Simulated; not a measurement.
A short molecular-dynamics run on ZrCp2(SeMe)2 (C12H16Se2Zr).

```yaml
crystal:
  periodic: [false, false, false]
  atoms:
    - {symbol: Zr, position_ang: [-0.275080, 0.156860, 0.396963]}
    - {symbol: C, position_ang: [-1.203864, -0.405678, 2.684818]}
    - {symbol: C, position_ang: [-2.271806, 0.106150, 1.888562]}
    - {symbol: C, position_ang: [-2.001103, 1.483767, 1.624360]}
    - {symbol: C, position_ang: [-0.761257, 1.817779, 2.244923]}
    - {symbol: C, position_ang: [-0.267013, 0.646687, 2.898132]}
    - {symbol: H, position_ang: [-1.125181, -1.427580, 3.075402]}
    - {symbol: H, position_ang: [-3.153216, -0.458168, 1.559309]}
    - {symbol: H, position_ang: [-2.644194, 2.171006, 1.062151]}
    - {symbol: H, position_ang: [-0.274150, 2.800201, 2.228361]}
    - {symbol: H, position_ang: [0.671454, 0.567972, 3.459355]}
    - {symbol: C, position_ang: [0.197842, -0.217113, -2.062153]}
    - {symbol: C, position_ang: [0.010415, 1.187758, -1.903198]}
    - {symbol: C, position_ang: [-1.335603, 1.408882, -1.499395]}
    - {symbol: C, position_ang: [-1.992475, 0.136670, -1.434019]}
    - {symbol: C, position_ang: [-1.047346, -0.863481, -1.789559]}
    - {symbol: H, position_ang: [1.128497, -0.712127, -2.362217]}
    - {symbol: H, position_ang: [0.767616, 1.965972, -2.049553]}
    - {symbol: H, position_ang: [-1.792510, 2.386975, -1.306626]}
    - {symbol: H, position_ang: [-3.043490, -0.036486, -1.171769]}
    - {symbol: H, position_ang: [-1.242679, -1.940918, -1.832336]}
    - {symbol: Se, position_ang: [2.043185, 1.361566, 0.770972]}
    - {symbol: C, position_ang: [3.214855, 0.844596, -0.732793]}
    - {symbol: H, position_ang: [3.301436, -0.256408, -0.787920]}
    - {symbol: H, position_ang: [4.214338, 1.274768, -0.533466]}
    - {symbol: H, position_ang: [2.842579, 1.240354, -1.696963]}
    - {symbol: Se, position_ang: [0.351076, -2.363841, 0.889474]}
    - {symbol: C, position_ang: [1.285035, -3.100029, -0.690226]}
    - {symbol: H, position_ang: [0.611999, -3.167111, -1.566233]}
    - {symbol: H, position_ang: [1.619237, -4.119326, -0.420329]}
    - {symbol: H, position_ang: [2.171434, -2.489698, -0.944036]}
basis:
  gaussian: {orbitals: def2-SVP}
magnetization: {spin_polarized: true, initial_magnetization: 0}
hamiltonian: {xc: {name: r2SCAN}}
md: {timestep: 0.5 fs, n_steps: 25, ensemble: nvt_langevin, temperature: 1000, initial_velocities: maxwell_boltzmann, friction: 0.01, seed: 145}
scf: {omitted_lower_state_checks: [starts]}
```

```sh
$ dft run in.yaml --threads 2 --pin off --events-out ev --progress --plain --max-ram 32768MiB --backend cuda --devices 0, --max-vram 18GiB
```

```csv
step,time (fs),potential energy (eV),kinetic (eV),T (K)
0,0.0,-144656.8416,3.8778,968
1,0.5,-144656.7652,3.7524,936
2,1.0,-144656.5498,3.5166,878
3,1.5,-144656.2578,3.2574,813
4,2.0,-144655.9628,3.0620,764
5,2.5,-144655.7392,2.8691,716
6,3.0,-144655.6156,2.7157,678
7,3.5,-144655.5732,2.6394,659
8,4.0,-144655.5746,2.6063,650
9,4.5,-144655.5552,2.5690,641
10,5.0,-144655.4699,2.4080,601
11,5.5,-144655.3189,2.3370,583
12,6.0,-144655.1113,2.0737,518
13,6.5,-144654.8761,1.8888,471
14,7.0,-144654.6715,1.7115,427
15,7.5,-144654.5432,1.6455,411
16,8.0,-144654.5214,1.6034,400
17,8.5,-144654.6239,1.6962,423
18,9.0,-144654.8255,1.9409,484
19,9.5,-144655.0707,2.1201,529
20,10.0,-144655.3010,2.4265,606
21,10.5,-144655.4671,2.5928,647
22,11.0,-144655.5495,2.7053,675
23,11.5,-144655.5457,2.7813,694
24,12.0,-144655.4681,2.6908,672
25,12.5,-144655.3534,2.4851,620
```

Velocities are drawn at the set temperature; a run this short doesn't reach equilibrium. Under Langevin dynamics the printed temperature counts 3N degrees of freedom, so it starts below the set value.

In the def2 sets Zr takes a core potential; there is no spin–orbit coupling.

Frames (Å, forces in eV/Å):

```xyz
31
time=0.0 fs
Zr   -0.275    0.157    0.397    0.080   -0.028    0.045
C    -1.204   -0.406    2.685   -0.017    0.102    0.015
C    -2.272    0.106    1.889    0.059    0.039    0.034
C    -2.001    1.484    1.624    0.040   -0.037    0.064
C    -0.761    1.818    2.245   -0.063   -0.075    0.016
C    -0.267    0.647    2.898   -0.099   -0.006   -0.030
H    -1.125   -1.428    3.075   -0.010    0.219   -0.091
H    -3.153   -0.458    1.559    0.181    0.113    0.066
H    -2.644    2.171    1.062    0.132   -0.143    0.112
H    -0.274    2.800    2.228   -0.095   -0.207   -0.005
H     0.671    0.568    3.459   -0.191    0.014   -0.126
C     0.198   -0.217   -2.062   -0.070    0.041    0.017
C     0.010    1.188   -1.903   -0.078   -0.045   -0.015
C    -1.336    1.409   -1.499    0.054   -0.055   -0.039
C    -1.992    0.137   -1.434    0.076   -0.006   -0.037
C    -1.047   -0.863   -1.790   -0.010    0.084   -0.022
H     1.128   -0.712   -2.362   -0.175    0.091    0.060
H     0.768    1.966   -2.050   -0.164   -0.163    0.039
H    -1.793    2.387   -1.307    0.094   -0.200   -0.039
H    -3.043   -0.036   -1.172    0.213    0.038   -0.049
H    -1.243   -1.941   -1.832    0.039    0.231    0.018
Se    2.043    1.362    0.771    0.101   -0.025   -0.131
C     3.215    0.845   -0.733    0.067   -0.023   -0.086
H     3.301   -0.256   -0.788   -0.011    0.250    0.017
H     4.214    1.275   -0.533   -0.230   -0.101   -0.036
H     2.843    1.240   -1.697    0.080   -0.087    0.215
Se    0.351   -2.364    0.889    0.074   -0.086   -0.136
C     1.285   -3.100   -0.690    0.050   -0.042   -0.084
H     0.612   -3.167   -1.566    0.151    0.020    0.196
H     1.619   -4.119   -0.420   -0.077    0.232   -0.051
H     2.171   -2.490   -0.944   -0.201   -0.145    0.064
31
time=2.0 fs
Zr   -0.280    0.163    0.397    0.340   -0.057   -0.012
C    -1.175   -0.406    2.686   -0.739   -0.942    0.178
C    -2.262    0.137    1.882   -1.251   -2.308    0.137
C    -2.014    1.481    1.622    1.630    1.011    0.722
C    -0.758    1.828    2.242   -0.223    0.450   -0.269
C    -0.257    0.664    2.878   -0.992   -0.332   -0.077
H    -1.095   -1.474    3.154   -0.181    2.061   -1.061
H    -3.196   -0.425    1.534    1.361    0.640    0.548
H    -2.596    2.225    1.114   -0.619    0.118   -0.451
H    -0.298    2.843    2.231   -0.243   -0.784    0.010
H     0.610    0.554    3.481    1.088    0.131    0.459
C     0.209   -0.227   -2.053   -0.484    0.295    0.320
C    -0.014    1.177   -1.897    0.637   -0.120   -0.506
C    -1.356    1.403   -1.524   -0.636    1.929    0.624
C    -1.976    0.121   -1.435    1.608    1.238   -0.236
C    -1.035   -0.861   -1.742    0.314   -0.796   -0.587
H     1.156   -0.693   -2.339   -0.178   -0.017    0.039
H     0.747    1.933   -2.081   -0.052    0.151    0.070
H    -1.824    2.462   -1.305    0.880   -2.275   -0.503
H    -2.935   -0.049   -1.104   -2.548   -0.494    0.626
H    -1.307   -1.919   -1.755    0.366    0.001   -0.039
Se    2.050    1.355    0.762   -0.199   -0.005    0.242
C     3.184    0.847   -0.730    1.682    1.860    0.807
H     3.405   -0.178   -0.760   -0.165   -2.099   -0.078
H     4.224    1.281   -0.540   -1.255    0.028   -0.330
H     2.782    1.198   -1.667   -0.085    0.236   -0.672
Se    0.348   -2.367    0.894    0.022   -0.336   -0.041
C     1.279   -3.113   -0.676    3.284    1.479    1.954
H     0.702   -3.138   -1.522   -1.839    0.209   -2.555
H     1.670   -4.113   -0.540   -0.152   -0.704    0.679
H     2.240   -2.502   -0.849   -1.371   -0.568    0.000
31
time=4.0 fs
Zr   -0.284    0.167    0.397    0.593   -0.023   -0.025
C    -1.152   -0.409    2.685   -1.189   -0.183   -0.166
C    -2.258    0.161    1.881   -0.880   -3.286    0.666
C    -2.025    1.479    1.617    2.365    2.835    0.786
C    -0.752    1.839    2.242   -1.033   -0.063   -0.664
C    -0.242    0.681    2.856   -0.855   -0.934    0.606
H    -1.079   -1.463    3.200   -0.174    2.119   -1.308
H    -3.180   -0.362    1.528    0.743    0.062    0.404
H    -2.574    2.300    1.156   -0.527   -0.566   -0.320
H    -0.352    2.857    2.232    0.219   -0.223    0.042
H     0.594    0.545    3.502    1.083    0.308    0.292
C     0.217   -0.232   -2.047   -0.783    0.231    0.607
C    -0.035    1.163   -1.895    1.245    0.234   -0.974
C    -1.376    1.400   -1.549   -0.122    1.642    0.753
C    -1.954    0.108   -1.440   -1.198    1.832    0.857
C    -1.024   -0.861   -1.694    0.803   -1.743   -1.142
H     1.177   -0.667   -2.321   -0.120   -0.155    0.007
H     0.730    1.905   -2.117   -0.070    0.261    0.127
H    -1.818    2.448   -1.326    0.575   -1.956   -0.467
H    -2.912   -0.056   -1.006   -1.166   -0.352   -0.002
H    -1.358   -1.899   -1.671    0.647   -0.213   -0.097
Se    2.058    1.348    0.755   -0.595    0.107    0.692
C     3.160    0.856   -0.722    2.014    0.585    0.362
H     3.474   -0.170   -0.729   -0.554   -1.315   -0.105
H     4.186    1.292   -0.563   -0.882    0.479   -0.271
H     2.734    1.168   -1.661   -0.045    0.157   -0.732
Se    0.347   -2.370    0.898   -0.103   -0.483    0.105
C     1.281   -3.122   -0.656    2.812    0.759    0.478
H     0.732   -3.107   -1.566   -0.817    0.455   -1.138
H     1.714   -4.137   -0.629   -0.666   -0.271    0.954
H     2.262   -2.534   -0.741   -1.320   -0.300   -0.324
31
time=6.0 fs
Zr   -0.288    0.171    0.397    0.755    0.050   -0.019
C    -1.139   -0.415    2.683   -1.286    2.636   -1.342
C    -2.257    0.175    1.887    0.467   -2.908    1.243
C    -2.025    1.484    1.612    2.416    3.744    0.780
C    -0.747    1.850    2.243   -1.592   -0.622   -0.976
C    -0.225    0.697    2.833   -0.168   -1.685    1.740
H    -1.063   -1.378    3.193   -0.069   -0.002   -0.391
H    -3.143   -0.309    1.538   -0.686   -0.860   -0.071
H    -2.567    2.355    1.178   -0.279   -1.255   -0.119
H    -0.399    2.863    2.226    0.670    0.517    0.086
H     0.614    0.544    3.523    0.245    0.533   -0.484
C     0.222   -0.232   -2.044   -1.052   -0.014    0.863
C    -0.048    1.152   -1.898    1.260    0.666   -1.262
C    -1.397    1.406   -1.572    1.317   -1.077    0.385
C    -1.936    0.098   -1.444   -4.435    2.204    2.373
C    -1.014   -0.868   -1.651    1.170   -2.304   -1.570
H     1.195   -0.642   -2.303   -0.055   -0.271   -0.035
H     0.709    1.886   -2.168   -0.022    0.335    0.199
H    -1.801    2.378   -1.361   -0.507    0.394   -0.006
H    -2.938   -0.071   -0.908    1.133   -0.007   -1.282
H    -1.398   -1.888   -1.599    0.904   -0.291   -0.135
Se    2.065    1.343    0.746   -0.974    0.226    1.127
C     3.146    0.864   -0.712    0.984   -1.481   -1.476
H     3.515   -0.207   -0.715   -1.075    0.484   -0.108
H     4.117    1.320   -0.597    0.508    1.068   -0.055
H     2.688    1.153   -1.690    0.480   -0.283    0.432
Se    0.346   -2.372    0.903   -0.251   -0.522    0.232
C     1.293   -3.129   -0.633    0.307   -0.573   -2.455
H     0.723   -3.064   -1.666    0.969    0.286    1.888
H     1.710   -4.188   -0.669   -1.089    0.619    1.021
H     2.238   -2.572   -0.647   -0.046    0.394   -0.584
31
time=8.0 fs
Zr   -0.290    0.177    0.396    0.863    0.095    0.066
C    -1.129   -0.411    2.680   -1.459    5.917   -2.928
C    -2.257    0.177    1.901    0.873   -2.092    1.076
C    -2.016    1.496    1.611    2.129    3.031    0.974
C    -0.750    1.860    2.244   -1.199   -0.137   -0.985
C    -0.208    0.706    2.819   -0.162   -1.640    1.918
H    -1.049   -1.290    3.177    0.175   -3.210    1.281
H    -3.144   -0.284    1.543   -0.893   -1.057   -0.100
H    -2.562    2.370    1.187   -0.301   -1.259   -0.146
H    -0.415    2.891    2.218    0.595    0.035    0.126
H     0.643    0.562    3.511   -0.035    0.531   -0.683
C     0.225   -0.236   -2.037   -1.043    0.016    0.927
C    -0.060    1.148   -1.907    1.159    0.532   -1.379
C    -1.411    1.409   -1.595    1.939   -3.052    0.215
C    -1.933    0.094   -1.442   -4.296    2.002    2.478
C    -1.000   -0.879   -1.611    0.832   -1.724   -1.806
H     1.208   -0.622   -2.304   -0.163   -0.292    0.026
H     0.680    1.877   -2.209    0.213    0.509    0.176
H    -1.816    2.336   -1.385   -1.171    2.029    0.291
H    -2.925   -0.082   -0.877    1.164    0.048   -1.402
H    -1.415   -1.882   -1.541    0.985   -0.557   -0.149
Se    2.071    1.338    0.736   -1.304    0.376    1.439
C     3.139    0.870   -0.711    0.492   -2.386   -2.361
H     3.513   -0.232   -0.690   -1.062    1.369   -0.196
H     4.067    1.377   -0.630    1.176    1.131    0.027
H     2.672    1.136   -1.717    0.615   -0.468    0.993
Se    0.346   -2.375    0.908   -0.405   -0.426    0.321
C     1.303   -3.133   -0.614   -1.197   -0.961   -3.339
H     0.740   -2.996   -1.718    1.448   -0.020    2.851
H     1.653   -4.218   -0.670   -1.036    0.816    0.935
H     2.230   -2.610   -0.564    1.072    0.845   -0.647
31
time=10.0 fs
Zr   -0.293    0.184    0.395    0.940    0.154    0.140
C    -1.124   -0.393    2.668   -1.008    3.552   -1.345
C    -2.256    0.170    1.915    0.409   -1.070    0.288
C    -1.998    1.515    1.614    1.413    1.138    1.205
C    -0.756    1.871    2.243   -0.432   -0.080   -0.705
C    -0.191    0.711    2.812   -0.722   -0.869    1.249
H    -1.030   -1.308    3.180    0.024   -1.488    0.311
H    -3.168   -0.289    1.542   -0.058   -0.643    0.254
H    -2.574    2.339    1.194   -0.534   -0.549   -0.405
H    -0.400    2.899    2.202    0.495   -0.092    0.146
H     0.679    0.621    3.470    0.124    0.206   -0.386
C     0.222   -0.240   -2.024   -0.576   -0.103    0.707
C    -0.067    1.148   -1.925    1.020    0.500   -1.257
C    -1.418    1.403   -1.615    0.658   -0.928    0.769
C    -1.942    0.096   -1.434   -1.673    1.221    1.400
C    -0.984   -0.897   -1.579   -0.026   -0.258   -1.846
H     1.215   -0.620   -2.299   -0.394   -0.197    0.119
H     0.656    1.887   -2.242    0.279    0.432    0.163
H    -1.884    2.367   -1.396   -0.006   -0.146   -0.248
H    -2.872   -0.082   -0.902   -0.622   -0.195   -0.426
H    -1.405   -1.884   -1.492    0.893   -0.930   -0.154
Se    2.076    1.332    0.727   -1.555    0.533    1.620
C     3.135    0.874   -0.720    1.450   -1.301   -1.968
H     3.463   -0.215   -0.658   -0.475    1.032   -0.329
H     4.060    1.459   -0.648    0.171    0.121   -0.072
H     2.678    1.114   -1.719    0.324   -0.352    0.635
Se    0.348   -2.380    0.911   -0.598   -0.209    0.497
C     1.309   -3.141   -0.600   -0.995    0.889   -2.705
H     0.795   -2.925   -1.667    1.096   -0.222    2.265
H     1.539   -4.210   -0.635   -0.363   -0.313    0.721
H     2.244   -2.610   -0.501    0.741    0.168   -0.644
31
time=12.5 fs
Zr   -0.296    0.190    0.397    1.010    0.263    0.249
C    -1.124   -0.362    2.653   -0.029   -1.109    1.370
C    -2.250    0.157    1.936   -0.209    0.464   -0.821
C    -1.968    1.543    1.620   -0.326   -1.325    1.008
C    -0.763    1.885    2.232    1.062   -0.278    0.050
C    -0.171    0.706    2.807   -0.764    0.463    0.650
H    -1.011   -1.395    3.183   -0.287    1.814   -1.303
H    -3.179   -0.316    1.541    0.752   -0.166    0.615
H    -2.629    2.259    1.178   -0.561    0.316   -0.571
H    -0.345    2.885    2.173    0.357    0.094    0.138
H     0.749    0.695    3.415   -0.311   -0.182   -0.409
C     0.212   -0.243   -2.003    0.264   -0.381    0.311
C    -0.067    1.150   -1.951    0.559    0.692   -0.953
C    -1.425    1.391   -1.636   -0.391    0.642    1.118
C    -1.957    0.099   -1.417    1.563    0.183   -0.024
C    -0.967   -0.920   -1.545   -0.992    1.279   -1.829
H     1.205   -0.651   -2.277   -0.621    0.058    0.195
H     0.628    1.925   -2.276    0.187    0.012    0.213
H    -1.971    2.390   -1.412    1.100   -1.688   -0.650
H    -2.855   -0.087   -0.957   -2.800   -0.527    0.798
H    -1.334   -1.917   -1.429    0.617   -1.043   -0.177
Se    2.078    1.326    0.718   -1.660    0.659    1.599
C     3.137    0.875   -0.742    1.849    1.778   -0.437
H     3.383   -0.142   -0.621    0.727   -1.555   -0.259
H     4.048    1.541   -0.666   -0.499   -0.851   -0.158
H     2.698    1.086   -1.698   -0.495    0.012   -0.875
Se    0.348   -2.387    0.916   -0.764    0.217    0.708
C     1.311   -3.148   -0.591    1.679    1.932    1.905
H     0.920   -2.847   -1.501   -1.146    0.650   -2.282
H     1.363   -4.204   -0.546    0.250   -1.401    0.325
H     2.279   -2.607   -0.450   -0.122   -1.020   -0.503
```

Run time 5.1 min (2 threads of AMD EPYC 7R13 on a shared host and a share (18 GiB) of an NVIDIA H100 80GB HBM3), peak host memory 1.3 GiB.
